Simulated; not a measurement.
Reaction (formal exchange of groups at a C–Si bond): `F[SiH](F)[CH2][GeH3]` + `C=O` → `O=C[CH2][GeH3]` + `F[SiH2]F`

Calculated with an electronic-structure code (gas phase, PBE0-D4/def2-TZVP geometries, no zero-point term in ΔE). CBS: MP2 limit from def2 TZ/QZ plus the TZ coupled-cluster correction, frozen cores. This one scheme is used for every species. Functionals use def2-TZVPP. For Ge outer-core shells are correlated without core-valence functions, which leaves a few kJ/mol of doubt a bond. Scalar relativity is left out up to krypton. One conformer a species, not always the lowest.

```csv
level,ΔE (kcal/mol)
r2SCAN-D4,4.3
PBE0-D4,4.6
ωB97X-V,4.9
ωB97M-V,5.6
HF/def2-TZVPP,4.0
CCSD/def2-TZVPP,5.5
HF/CBS(def2),3.8
CCSD/CBS(def2),5.6
```

Problem. What does CCSD(T)/CBS give? (Best estimate.)

Solution. Computed: +5.5 kcal/mol. The listed levels differ from it by -1.2, -0.9, -0.6, 0.1, -1.5, 0.0, -1.7, 0.1 kcal/mol.

Largest T1 diagnostic among the species: 0.015.

The D4 term adds +1.0 kcal/mol with B3LYP and +0.6 kcal/mol with PBE0; it sums over pairs of atoms, weighted by their polarisabilities, and B3LYP, whose exchange is more repulsive, gets the larger term. From PBE to PBE0 (25 % exact exchange), in def2-TZVPP and without D4, ΔE moves by +0.7 kcal/mol. In def2-TZVPP, CCSD(T) changes the Hartree–Fock value by +1.4 kcal/mol (the triples alone add −0.1 kcal/mol) and MP2 changes it by +1.0 kcal/mol.

B3LYP here is the variant with VWN-RPA as its local correlation; programs differ in this.

CCSD(T)/CBS has its own doubt, a few kJ/mol and more with outer-core shells, so smaller differences from it don't rank the levels.

Wall-clock times of runs on species here (4 to 11 atoms): PBE0-D4/def2-TZVPP single point (4 runs), 0.35 to 6.5 s each on 2 to 4 threads; PBE0-D4/def2-TZVP relaxation (4 runs), 2.6 to 24 s each on 2 to 4 threads, plus one NVIDIA H100 GPU for one of the runs. They ran on AMD EPYC 7R13 or Arm Neoverse V2 (where recorded). Some hosts and some GPUs were shared, and the program was a development build.
